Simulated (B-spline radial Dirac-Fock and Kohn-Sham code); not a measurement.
**Conversion-electron coefficients: Sg, 142 keV**

Z = 106 (seaborgium), transition energy 142 keV. Calculated with an atomic code on a B-spline grid, using a Dirac-Hartree-Slater potential of the neutral atom with a Latter tail (no hole, which puts coefficients of high multipoles low close above an edge), finite nucleus with surface currents. The K shell is not open to conversion at this energy. Subshells that would emit electrons below 1 keV are left out.

Input file task.json (cfg lists n, l and occupation; rrms is the nuclear radius in fm):

```json
{"items": [{
  "Z": 106,
  "q": 0,
  "cfg": [[1, 0, 2], [2, 0, 2], [2, 1, 6], [3, 0, 2], [3, 1, 6], [3, 2, 10], [4, 0, 2], [4, 1, 6], [4, 2, 10], [4, 3, 14], [5, 0, 2], [5, 1, 6], [5, 2, 10], [5, 3, 14], [6, 0, 2], [6, 1, 6], [6, 2, 4], [7, 0, 2]],
  "A": 269,
  "rrms": 5.9666,
  "do": "conversion",
  "gamma": [142.0],
  "edges": {"L1": 32891.52, "L2": 32000.61, "L3": 23958.97, "M1": 8699.21, "M2": 8263.69, "M3": 6339.07, "M4": 5644.81, "M5": 5292.63, "N1": 2413.63, "N2": 2202.87, "N3": 1664.25, "N4": 1330.63, "N5": 1238.29, "N6": 797.77, "N7": 771.04, "O1": 590.79, "O2": 499.12, "O3": 351.33, "O4": 216.27, "O5": 194.6, "P1": 96.06, "P2": 65.76}
}]}
```

Command: `python xray2_run.py task.json out`

```
subshell  electron energy (keV)        E2        E3      E4     E5      M4
      L1                 109.11     0.413      5.49    45.1    308     958
      L2                 110.00      4.42      75.2     716   5500     185
      L3                 118.04      1.92      24.9     221   1650    3480
      M1                 133.30     0.136      2.12    20.5    167     412
      M2                 133.74      1.26      24.4     271   2450    80.7
      M3                 135.66     0.588      8.05    75.6    603    1380
      M4                 136.36    0.0107     0.393    32.1    909    33.2
      M5                 136.71   0.00366     0.582    24.5    527    93.2
      N1                 139.59    0.0422     0.682    6.90   58.9     136
      N2                 139.80     0.369      7.37    84.9    800    26.2
      N3                 140.34     0.175      2.42    23.1    188     438
      N4                 140.67   0.00366     0.136    11.4    332    12.1
      N5                 140.76   0.00120     0.204    8.73    192    33.6
      N6                 141.20  1.52e-05  0.000555  0.0118   2.08   0.115
      N7                 141.23  1.54e-05  0.000190  0.0293   2.50  0.0367
   total                             9.53       156    1580  14200    7490
```

Task: For a pure E4 transition, what fraction of decays emits a photon?

Result: 1/(1 + α) = 0.000631 with the total α = 1580; the total includes the outer subshells that are not listed.
